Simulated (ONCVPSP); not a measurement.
Pseudopotential generation for Fr (Z = 87): ONCV, PBEsol, fully relativistic.

The input file (ONCVPSP 4.0.1):

```
# ATOM AND REFERENCE CONFIGURATION
# atsym  z   nc   nv     iexc    psfile
  Fr 87.00   13    3  -116133      upf
#
#   n    l    f
    1    0    2.00
    2    0    2.00
    2    1    6.00
    3    0    2.00
    3    1    6.00
    3    2   10.00
    4    0    2.00
    4    1    6.00
    4    2   10.00
    4    3   14.00
    5    0    2.00
    5    1    6.00
    5    2   10.00
    6    0    2.00
    6    1    6.00
    7    0    1.00
#
# PSEUDOPOTENTIAL AND OPTIMIZATION
# lmax
    2
#
#   l,   rc,      ep,       ncon, nbas, qcut
    0    2.95    0.00    4    8    3.60
    1    3.60    0.00    4    8    3.90
    2    3.15    0.29    4    8    3.10
#
# LOCAL POTENTIAL
# lloc, lpopt,  rc(5),   dvloc0
    4    5    2.40    2.00
#
# VANDERBILT-KLEINMAN-BYLANDER PROJECTORs
# l, nproj, debl
    0    2    1.50
    1    3    2.00
    2    2    3.40
#
# MODEL CORE CHARGE
# icmod, fcfact, rcfact
    3    5.75    1.30
#
# LOG DERIVATIVE ANALYSIS
# epsh1, epsh2, depsh
   -3.00    5.00    0.02
#
# OUTPUT GRID
# rlmax, drl
    6.00    0.01
#
# TEST CONFIGURATIONS
# ncnf
    4
# nvcnf
#   n    l    f
    3
    6    0    2.00
    6    1    6.00
    7    0    0.00
#
    3
    6    0    2.00
    6    1    6.00
    7    0    0.50
#
    4
    6    0    2.00
    6    1    6.00
    7    0    0.00
    7    1    1.00
#
    3
    6    0    2.00
    6    1    5.00
    7    0    1.00
#
```

Command:

```bash
oncvpspr.x < Fr.dat > Fr.out
```

The program printed (shortened: citation, most of the input echo, consistency checks and plot data are left out):

```
ONCVPSP  (Optimized Norm-Conservinng Vanderbilt PSeudopotential)
relativistic version 4.0.1

#   n    l    f        energy (Ha)
    1    0    2.00    -3.7182249D+03
    2    0    2.00    -6.7950587D+02
    2    1    6.00    -5.4702181D+02    -6.5391486D+02
    3    0    2.00    -1.6756624D+02
    3    1    6.00    -1.3172884D+02    -1.5598283D+02
    3    2   10.00    -1.0800026D+02    -1.1305344D+02
    4    0    2.00    -4.0514436D+01
    4    1    6.00    -2.9257623D+01    -3.5396884D+01
    4    2   10.00    -1.9870378D+01    -2.1012131D+01
    4    3   14.00    -8.8074633D+00    -9.0874669D+00
    5    0    2.00    -8.1123366D+00
    5    1    6.00    -4.9151064D+00    -6.2337634D+00
    5    2   10.00    -2.0296402D+00    -2.2123609D+00
    6    0    2.00    -1.0410482D+00
    6    1    6.00    -4.0546845D-01    -5.7375159D-01
    7    0    1.00    -7.9885322D-02

Reference configufation results
  iterations    28
  all-electron total energy (Ha)   -2.43225253D+04

Begin loop to  construct optimized pseudo wave functions
and semi-local pseudopoentials for all angular momenta

Calculating optimized projector #   1

 for l=   0

    Fraction of norm inside rc  0.964270
    Optimizing pswf for qcut=   3.60 a_B^-1,  ecut=   6.48 Ha
    Residual kinetic energy error=  2.08D-05 Ha

    Energy error per electron        Cutoff
         Ha          eV             Ha
         0.01000     0.27211        1.70
         0.00100     0.02721        4.40
         0.00010     0.00272        5.59
         0.00001     0.00027       10.45

Calculating optimized projector #   2

 for l=   0

    Fraction of norm inside rc  0.063107
    Optimizing pswf for qcut=   3.60 a_B^-1,  ecut=   6.48 Ha
    Residual kinetic energy error=  2.30D-05 Ha

    Energy error per electron        Cutoff
         Ha          eV             Ha
         0.01000     0.27211        1.23
         0.00100     0.02721        3.80
         0.00010     0.00272        5.53
         0.00001     0.00027        8.72

   Wellstate for l =  1  n =  9 kap= -2
     eigenvalue =   1.5945
     asymptotic potential =   2.0945
     half-point radius =  6.2792

   Wellstate for l =  1  n = 11 kap= -2
     eigenvalue =   3.5945
     asymptotic potential =   4.0945
     half-point radius =  6.3359

Calculating optimized projector #   1

 for l=   1

    Fraction of norm inside rc  0.920587
    Optimizing pswf for qcut=   3.90 a_B^-1,  ecut=   7.62 Ha
    Residual kinetic energy error=  3.42D-08 Ha

    Energy error per electron        Cutoff
         Ha          eV             Ha
         0.01000     0.27211        2.16
         0.00100     0.02721        2.97
         0.00010     0.00272        3.62
         0.00001     0.00027        4.27

Calculating optimized projector #   2

 for l=   1

    Fraction of norm inside rc  0.219644
    Optimizing pswf for qcut=   3.90 a_B^-1,  ecut=   7.62 Ha
    Residual kinetic energy error=  2.88D-05 Ha

    Energy error per electron        Cutoff
         Ha          eV             Ha
         0.01000     0.27211        2.92
         0.00100     0.02721        4.12
         0.00010     0.00272        5.95
         0.00001     0.00027       13.82

Calculating optimized projector #   3

 for l=   1

    Fraction of norm inside rc  0.168177
    Optimizing pswf for qcut=   3.90 a_B^-1,  ecut=   7.62 Ha
    Residual kinetic energy error=  3.32D-04 Ha

    Energy error per electron        Cutoff
         Ha          eV             Ha
         0.01000     0.27211        6.29
         0.00100     0.02721        7.17
         0.00010     0.00272        9.70
         0.00001     0.00027       25.31

   Wellstate for l =  1  n =  9 kap=  1
     eigenvalue =   1.4262

   Wellstate for l =  1  n = 11 kap=  1
     eigenvalue =   3.5301

Calculating optimized projector #   1

 for l=   1

    Fraction of norm inside rc  0.967457
    Optimizing pswf for qcut=   3.90 a_B^-1,  ecut=   7.62 Ha
    Residual kinetic energy error=  1.71D-08 Ha

    Energy error per electron        Cutoff
         Ha          eV             Ha
         0.01000     0.27211        3.02
         0.00100     0.02721        4.11
         0.00010     0.00272        5.05
         0.00001     0.00027        5.93

Calculating optimized projector #   2

 for l=   1

    Fraction of norm inside rc  0.220067
    Optimizing pswf for qcut=   3.90 a_B^-1,  ecut=   7.62 Ha
    Residual kinetic energy error=  1.23D-05 Ha

    Energy error per electron        Cutoff
         Ha          eV             Ha
         0.01000     0.27211        3.43
         0.00100     0.02721        4.26
         0.00010     0.00272        5.56
         0.00001     0.00027        9.13

Calculating optimized projector #   3

 for l=   1

    Fraction of norm inside rc  0.181609
    Optimizing pswf for qcut=   3.90 a_B^-1,  ecut=   7.62 Ha
    Residual kinetic energy error=  2.39D-04 Ha

    Energy error per electron        Cutoff
         Ha          eV             Ha
         0.01000     0.27211        5.91
         0.00100     0.02721        6.95
         0.00010     0.00272        7.99
         0.00001     0.00027       25.37

   Wellstate for l =  2  n =  7 kap= -3
     eigenvalue =   0.2900
     asymptotic potential =   0.7900
     half-point radius =  8.8125

   Wellstate for l =  2  n = 10 kap= -3
     eigenvalue =   3.6900
     asymptotic potential =   4.1900
     half-point radius =  5.6184

Calculating optimized projector #   1

 for l=   2

    Fraction of norm inside rc  0.240537
    Optimizing pswf for qcut=   3.10 a_B^-1,  ecut=   4.80 Ha
    Residual kinetic energy error=  1.15D-05 Ha

    Energy error per electron        Cutoff
         Ha          eV             Ha
         0.01000     0.27211        1.95
         0.00100     0.02721        2.77
         0.00010     0.00272        3.64
         0.00001     0.00027        5.38

Calculating optimized projector #   2

 for l=   2

    Fraction of norm inside rc  0.158103
    Optimizing pswf for qcut=   3.10 a_B^-1,  ecut=   4.80 Ha
    Residual kinetic energy error=  7.11D-02 Ha

    Energy error per electron        Cutoff
         Ha          eV             Ha
         0.01000     0.27211        6.16
         0.00100     0.02721        9.81
         0.00010     0.00272       28.44
         0.00001     0.00027       33.22

   Wellstate for l =  2  n =  6 kap=  2
     eigenvalue =   0.2900

   Wellstate for l =  2  n = 10 kap=  2
     eigenvalue =   3.4316

Calculating optimized projector #   1

 for l=   2

    Fraction of norm inside rc  0.346435
    Optimizing pswf for qcut=   3.10 a_B^-1,  ecut=   4.80 Ha
    Residual kinetic energy error=  3.64D-06 Ha

    Energy error per electron        Cutoff
         Ha          eV             Ha
         0.01000     0.27211        1.91
         0.00100     0.02721        2.81
         0.00010     0.00272        3.59
         0.00001     0.00027        4.31

Calculating optimized projector #   2

 for l=   2

    Fraction of norm inside rc  0.159440
    Optimizing pswf for qcut=   3.10 a_B^-1,  ecut=   4.80 Ha
    Residual kinetic energy error=  8.72D-02 Ha

    Energy error per electron        Cutoff
         Ha          eV             Ha
         0.01000     0.27211        5.99
         0.00100     0.02721        7.98
         0.00010     0.00272       24.83
         0.00001     0.00027       31.77

Construct Vanderbilt / Kleinmman-Bylander projectors

B matrix Hermiticity error, ll=  0  kap= -1
   1   2    5.2593D-05

  Orthonormal projector coefficients  1.3338E+00 -3.6219E-01

B matrix Hermiticity error, ll=  1  kap= -2
   1   2    1.1882D-04
   1   3    2.2784D-04
   2   3   -9.6509D-05

  Orthonormal projector coefficients  1.5741E+00  3.4679E-01 -1.7843E-01

B matrix Hermiticity error, ll=  1  kap=  1
   1   2    1.5197D-04
   1   3    2.8394D-04
   2   3   -1.0337D-04

  Orthonormal projector coefficients  1.1494E+00 -4.2326E-01  2.4516E-01

B matrix Hermiticity error, ll=  2  kap= -3
   1   2    8.1304D-05

  Orthonormal projector coefficients  1.0058E+00  2.2229E-01

B matrix Hermiticity error, ll=  2  kap=  2
   1   2   -7.9493D-05

  Orthonormal projector coefficients  8.6781E-01  1.4969E-01

 Orthonormal scalar projector coefficients, l =  1
  1.4127E+00  3.0550E-01 -2.2359E-01 -1.0135E-02  6.4459E-04  2.5304E-04

 Orthonormal spin-orbit projector coefficients, l =  1
  4.8204E-01  1.4265E-01 -1.2309E-01  1.8997E-02 -4.8575E-03 -1.6339E-03

 Orthonormal scalar projector coefficients, l =  2
  9.4811E-01  1.9169E-01  2.5851E-03  1.4587E-03

 Orthonormal spin-orbit projector coefficients, l =  2
  7.7578E-02  3.1948E-02 -1.8726E-02 -6.5632E-03

Model core correction analysis
  based on d2Exc/dn_idn_j

d2excae - all-electron derivatives

   -1.821324D-02   -1.366273D-02   -1.022833D-03
   -1.366282D-02   -1.421373D-02   -2.797361D-03
   -1.022415D-03   -2.794583D-03   -2.914628D-02

d2excps - pseudofunction derivatives with no core correction

   -3.545176D-02   -2.273924D-02   -2.168029D-03
   -2.274044D-02   -2.146015D-02   -3.907641D-03
   -2.167507D-03   -3.903010D-03   -3.272189D-02

rms 2nd derivative error    7.690778E-03

rmatch, rhocmatch    1.5461    1.6368

Teter function model core charge with specified parameters

d2excps - pseudofunction derivatives with core correction

   -2.083726D-02   -1.615940D-02   -1.262454D-03
   -1.615924D-02   -1.783413D-02   -3.570677D-03
   -1.261436D-03   -3.566038D-03   -3.265513D-02

rms 2nd derivative error    2.262692E-03

Pseudoatom total energy  -19.935816

Diagnostic tests using Vanderbilt-Kleinman-Bylander pseudopotentials
  relativistic with J = L +/- 1/2 projectors

   l  kap   rcore       rmatch      e in        delta e    norm test   slope test

   0  -1   2.9676341   3.0577379  -1.0410482   0.0000004   1.0001132   1.0001082
   0  -1   2.9676341   3.0577379  -0.0798853   0.0000003   1.0000121   1.0000100

   1  -2   3.6152948   3.7250630  -0.4054685  -0.0000000   1.0000238   1.0000249
   1   1   3.6152948   3.7250630  -0.5737516   0.0000002   1.0000220   1.0000194
   1  -2   3.6152948   3.7250630   1.5945315   0.0000001   1.0001046   1.0001046
   1   1   3.6152948   3.7250630   1.5301475   0.0000013   1.0001191   1.0001191
   1  -2   3.6152948   3.7250630   3.5945315   0.0000356   1.0002051   1.0002051
   1   1   3.6152948   3.7250630   3.5322821   0.0000201   1.0001700   1.0001700

   2  -3   3.1505775   3.2462358   0.2900000   0.0000007   1.0000319   1.0000319
   2   2   3.1505775   3.2462358   0.0315771   0.0000009   1.0000193   1.0000193
   2  -3   3.1505775   3.2462358   3.6900000   0.0000021   1.0001224   1.0001224
   2   2   3.1505775   3.2462358   3.6732815   0.0000023   1.0000928   1.0000928

Diagnostic tests using Vanderbilt-Kleinman-Bylander pseudopotentials
  relativistic with scalar and spin-orbit non-local projectors

   l  kap   rcore       rmatch      e in        delta e    norm test   slope test

   0  -1   2.9676341   3.0577379  -1.0410482   0.0000004   1.0001132   1.0001082
   0  -1   2.9676341   3.0577379  -0.0798853   0.0000003   1.0000121   1.0000100

   1  -2   3.6152948   3.7250630  -0.4054685  -0.0000444   1.0000001   0.9999208
   1   1   3.6152948   3.7250630  -0.5737516  -0.0000329   0.9999615   0.9999210
   1  -2   3.6152948   3.7250630   1.5945315  -0.0000615   1.0001060   1.0001060
   1   1   3.6152948   3.7250630   1.5301475  -0.0000628   1.0001029   1.0001029
   1  -2   3.6152948   3.7250630   3.5945315   0.0000280   1.0002012   1.0002012
   1   1   3.6152948   3.7250630   3.5322821   0.0000138   1.0001701   1.0001701

   2  -3   3.1505775   3.2462358   0.2900000   0.0000007   1.0000319   1.0000319
   2   2   3.1505775   3.2462358   0.0315771   0.0000009   1.0000193   1.0000193
   2  -3   3.1505775   3.2462358   3.6900000   0.0000021   1.0001224   1.0001224
   2   2   3.1505775   3.2462358   3.6732815   0.0000023   1.0000928   1.0000928

Ghost test for J = L + 1/2

 Testing for bound ghosts
   n   l    E NL Schr. Eq   E Basis Diag.   E Cutoff

   1   0       -1.041048       -1.041047     30.08
   2   0       -0.079885       -0.063832     30.08

   2   1       -0.405468       -0.405467     30.42

   3   2       -0.006858        0.012838     34.57

 Testing for highly-localized positive-energy ghosts
       l    <radius>/rc     E Basis Diag.   E Cutoff

Ghost test for J = L - 1/2

 Testing for bound ghosts
   n   l    E NL Schr. Eq   E Basis Diag.   E Cutoff

   1   0       -1.041048       -1.041047     30.08
   2   0       -0.079885       -0.063832     30.08

   2   1       -0.573751       -0.573751     30.42

   3   2       -0.009426        0.007314     34.57

 Testing for highly-localized positive-energy ghosts
       l    <radius>/rc     E Basis Diag.   E Cutoff

Test configuration 0

   n   l kap    f        eae           eps        diff
   1   0  -1  2.0000-3718.22491482
   2   0  -1  2.0000 -679.50587164
   2   1  -2  4.0000 -547.02181055
   2   1   1  2.0000 -653.91486208
   3   0  -1  2.0000 -167.56624107
   3   1  -2  4.0000 -131.72883587
   3   1   1  2.0000 -155.98283322
   3   2  -3  6.0000 -108.00026100
   3   2   2  4.0000 -113.05343576
   4   0  -1  2.0000  -40.51443555
   4   1  -2  4.0000  -29.25762315
   4   1   1  2.0000  -35.39688408
   4   2  -3  6.0000  -19.87037811
   4   2   2  4.0000  -21.01213071
   4   3  -4  8.0000   -8.80746330
   4   3   3  6.0000   -9.08746688
   5   0  -1  2.0000   -8.11233660
   5   1  -2  4.0000   -4.91510639
   5   1   1  2.0000   -6.23376340
   5   2  -3  6.0000   -2.02964022
   5   2   2  4.0000   -2.21236085
   6   0  -1  2.0000   -1.04104816   -1.04104781    3.54E-07
   6   1  -2  4.0000   -0.40546845   -0.40546846   -4.34E-09
   6   1   1  2.0000   -0.57375159   -0.57375136    2.34E-07
   7   0  -1  1.0000   -0.07988532   -0.07988497    3.49E-07

    Total energies and differences
      AE_ref= -2.43225253E+04  AE_tst= -2.43225253E+04  dif=  0.00E+00
      PS_ref= -1.99358158E+01  PS_tst= -1.99358158E+01  dif= -1.49E-13
      PSP excitation error=  1.49E-13

Test configuration 1

   n   l kap    f        eae           eps        diff
   1   0  -1  2.0000-3718.41960582
   2   0  -1  2.0000 -679.70041803
   2   1  -2  4.0000 -547.21633681
   2   1   1  2.0000 -654.10939102
   3   0  -1  2.0000 -167.76079607
   3   1  -2  4.0000 -131.92338589
   3   1   1  2.0000 -156.17738564
   3   2  -3  6.0000 -108.19481160
   3   2   2  4.0000 -113.24798591
   4   0  -1  2.0000  -40.70895747
   4   1  -2  4.0000  -29.45212977
   4   1   1  2.0000  -35.59140376
   4   2  -3  6.0000  -20.06487711
   4   2   2  4.0000  -21.20663393
   4   3  -4  8.0000   -9.00195960
   4   3   3  6.0000   -9.28196530
   5   0  -1  2.0000   -8.30666855
   5   1  -2  4.0000   -5.10932053
   5   1   1  2.0000   -6.42805801
   5   2  -3  6.0000   -2.22366877
   5   2   2  4.0000   -2.40641944
   6   0  -1  2.0000   -1.23459293   -1.23484460   -2.52E-04
   6   1  -2  4.0000   -0.59533714   -0.59516809    1.69E-04
   6   1   1  2.0000   -0.76599883   -0.76591534    8.35E-05
   7   0  -1  0.0000   -0.21442888   -0.21442888    0.00E+00

    Total energies and differences
      AE_ref= -2.43225253E+04  AE_tst= -2.43223794E+04  dif=  1.46E-01
      PS_ref= -1.99358158E+01  PS_tst= -1.97898553E+01  dif=  1.46E-01
      PSP excitation error= -1.09E-05

Test configuration 2

   n   l kap    f        eae           eps        diff
   1   0  -1  2.0000-3718.31627500
   2   0  -1  2.0000 -679.59717742
   2   1  -2  4.0000 -547.11310876
   2   1   1  2.0000 -654.00616132
   3   0  -1  2.0000 -167.65755018
   3   1  -2  4.0000 -131.82014314
   3   1   1  2.0000 -156.07414136
   3   2  -3  6.0000 -108.09156842
   3   2   2  4.0000 -113.14474300
   4   0  -1  2.0000  -40.60573274
   4   1  -2  4.0000  -29.34891472
   4   1   1  2.0000  -35.48818044
   4   2  -3  6.0000  -19.96166686
   4   2   2  4.0000  -21.10342101
   4   3  -4  8.0000   -8.89875105
   4   3   3  6.0000   -9.17875541
   5   0  -1  2.0000   -8.20356410
   5   1  -2  4.0000   -5.00629007
   5   1   1  2.0000   -6.32497704
   5   2  -3  6.0000   -2.12075400
   5   2   2  4.0000   -2.30348587
   6   0  -1  2.0000   -1.13202401   -1.13211667   -9.27E-05
   6   1  -2  4.0000   -0.49516540   -0.49510082    6.46E-05
   6   1   1  2.0000   -0.66430830   -0.66427518    3.31E-05
   7   0  -1  0.5000   -0.14485949   -0.14486862   -9.13E-06

    Total energies and differences
      AE_ref= -2.43225253E+04  AE_tst= -2.43224694E+04  dif=  5.59E-02
      PS_ref= -1.99358158E+01  PS_tst= -1.98798671E+01  dif=  5.59E-02
      PSP excitation error= -1.98E-06

Test configuration 3

   n   l kap    f        eae           eps        diff
   1   0  -1  2.0000-3718.27941700
   2   0  -1  2.0000 -679.56031909
   2   1  -2  4.0000 -547.07623603
   2   1   1  2.0000 -653.96927715
   3   0  -1  2.0000 -167.62074277
   3   1  -2  4.0000 -131.78333434
   3   1   1  2.0000 -156.03732857
   3   2  -3  6.0000 -108.05475862
   3   2   2  4.0000 -113.10793126
   4   0  -1  2.0000  -40.56894315
   4   1  -2  4.0000  -29.31212285
   4   1   1  2.0000  -35.45138927
   4   2  -3  6.0000  -19.92487424
   4   2   2  4.0000  -21.06662850
   4   3  -4  8.0000   -8.86196063
   4   3   3  6.0000   -9.14196500
   5   0  -1  2.0000   -8.16676919
   5   1  -2  4.0000   -4.96946627
   5   1   1  2.0000   -6.28817244
   5   2  -3  6.0000   -2.08390577
   5   2   2  4.0000   -2.26663875
   6   0  -1  2.0000   -1.09537026   -1.09543766   -6.74E-05
   6   1  -2  4.0000   -0.45729413   -0.45703304    2.61E-04
   6   1   1  2.0000   -0.62724157   -0.62704292    1.99E-04
   7   0  -1  0.0000   -0.10539101   -0.21442888   -1.09E-01
   7   1  -2  0.6667   -0.04393157   -0.04393356   -1.99E-06
   7   1   1  0.3333   -0.05156079   -0.05158473   -2.39E-05

    Total energies and differences
      AE_ref= -2.43225253E+04  AE_tst= -2.43224674E+04  dif=  5.79E-02
      PS_ref= -1.99358158E+01  PS_tst= -1.98779355E+01  dif=  5.79E-02
      PSP excitation error=  2.43E-05

Test configuration 4

   n   l kap    f        eae           eps        diff
   1   0  -1  2.0000-3718.58883123
   2   0  -1  2.0000 -679.86775897
   2   1  -2  4.0000 -547.38377227
   2   1   1  2.0000 -654.27713723
   3   0  -1  2.0000 -167.92713477
   3   1  -2  4.0000 -132.08970204
   3   1   1  2.0000 -156.34381351
   3   2  -3  6.0000 -108.36113543
   3   2   2  4.0000 -113.41434553
   4   0  -1  2.0000  -40.87455835
   4   1  -2  4.0000  -29.61760561
   4   1   1  2.0000  -35.75701347
   4   2  -3  6.0000  -20.23027433
   4   2   2  4.0000  -21.37207796
   4   3  -4  8.0000   -9.16727114
   4   3   3  6.0000   -9.44730141
   5   0  -1  2.0000   -8.47006291
   5   1  -2  4.0000   -5.27195771
   5   1   1  2.0000   -6.59123073
   5   2  -3  6.0000   -2.38407037
   5   2   2  4.0000   -2.56731159
   6   0  -1  2.0000   -1.37293995   -1.37701106   -4.07E-03
   6   1  -2  3.3333   -0.70873243   -0.71146719   -2.73E-03
   6   1   1  1.6667   -0.89166822   -0.89457131   -2.90E-03
   7   0  -1  1.0000   -0.27440347   -0.27434925    5.42E-05

    Total energies and differences
      AE_ref= -2.43225253E+04  AE_tst= -2.43219134E+04  dif=  6.12E-01
      PS_ref= -1.99358158E+01  PS_tst= -1.93226999E+01  dif=  6.13E-01
      PSP excitation error= -1.22E-03
```

The run took about 18 s on one core of a shared server CPU.
